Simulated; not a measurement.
Harmonic frequencies (cm⁻¹) at PBE0-D4/def2-TZVP from the program: 59, 124, 130, 264, 320, 357, 416, 417, 425, 529, 560, 609, 621, 1553, 3535, 3620, 4002, 4002.

Each molecule was computed in one conformer, which needn't be the lowest.

Q: Which molecule is it?
A. `[NH2][Y]([OH])[OH]`
B. `[NH2][Y]([NH2])[F]`
C. `[OH][Y]([OH])[OH]`
D. `[NH2][Y]([NH2])[OH]`

A: A.

Wall-clock times of runs on species here: PBE0-D4/def2-TZVP vibrational analysis (4 runs), 46 to 76 s each. They ran on 4 threads of Arm Neoverse V1 (where recorded). Some shared hosts; development build.
